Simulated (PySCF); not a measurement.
**Deuteron quadrupole couplings in p-anisaldehyde**

Species: p-anisaldehyde, C8H8O2.
Structure used (PBE0-D3(BJ)/def2-SVP), in Å, numbered top down from 1:
```
atom  x, y, z in Å
C1    -2.7452    0.1742   -0.1205
O2    -1.7530   -0.7879   -0.3594
C3    -0.4668   -0.4677   -0.1535
C4    -0.0317    0.7953    0.2815
C5     1.3247    1.0259    0.4652
C6     2.2636    0.0179    0.2224
C7     3.6980    0.2799    0.4250
O8     4.1623    1.3282    0.8032
C9     1.8182   -1.2387   -0.2123
C10    0.4695   -1.4854   -0.4000
H11   -3.7058   -0.3053   -0.3451
H12   -2.7480    0.5051    0.9325
H13   -2.6249    1.0567   -0.7724
H14   -0.7456    1.5958    0.4762
H15    1.6895    1.9989    0.8031
H16    4.3630   -0.5942    0.1975
H17    2.5477   -2.0315   -0.4035
H18    0.1008   -2.4558   -0.7366
```

Level: PBE0/pcSseg-1 (PySCF, non-relativistic); Q(2H) = 0.00286 b; rigid geometry, the same for H and D, with no vibrational averaging.

Problem. Rank these positions by the coupling χzz of a deuteron there, largest first.
A. H15 (aromatic hydrogen)
B. H16 (formyl hydrogen)
C. H11 (methyl hydrogen)
D. H14 (aromatic hydrogen)
E. H12 (methyl hydrogen)

Solution. D (207 kHz), A (200 kHz), C (194 kHz), E (185 kHz), B (167 kHz).

Problem. Give the electric field gradient Vzz (the principal value of largest size), its asymmetry and the 2H coupling at each hydrogen.

Solution. 
| atom | bonded to | bond length (Å) | Vzz (au) | η | χzz (kHz) |
| --- | --- | --- | --- | --- | --- |
| H11 | C1 | 1.097 | 0.2887 | 0.08 | 194 |
| H12 | C1 | 1.104 | 0.2748 | 0.08 | 185 |
| H13 | C1 | 1.104 | 0.2749 | 0.08 | 185 |
| H14 | C4 | 1.090 | 0.3084 | 0.10 | 207 |
| H15 | C5 | 1.093 | 0.2969 | 0.03 | 200 |
| H16 | C7 | 1.122 | 0.2486 | 0.03 | 167 |
| H17 | C9 | 1.094 | 0.2991 | 0.07 | 201 |
| H18 | C10 | 1.091 | 0.3056 | 0.07 | 205 |

Problem. How does χzz go with the bond length over the 8 C–H bonds?

Solution. A straight-line fit has a slope of -12.7 kHz for each 0.01 Å, with a correlation coefficient of -0.98, over lengths from 1.090 to 1.122 Å. The longer bonds have the smaller couplings here.

Problem. A static deuteron (I = 1) shows a doublet split by (3/2)χ, (3/4)χ(1 + η) and (3/4)χ(1 − η) with the field along z, y and x of the gradient. What are these for H14?

Solution. With |χ| = 207.2 kHz and η = 0.100: 311, 171 and 140 kHz, to first order and without motion.

One conformer (not necessarily the lowest) at the PBE0-D3(BJ)/def2-SVP geometry, without solvent, vibrations or thermal averaging. A larger basis could move these couplings by a tenth or more.

The PBE0/pcSseg-1 NMR shielding run behind this (18 atoms in its input) took 53 s of wall time on one thread (processor not recorded).
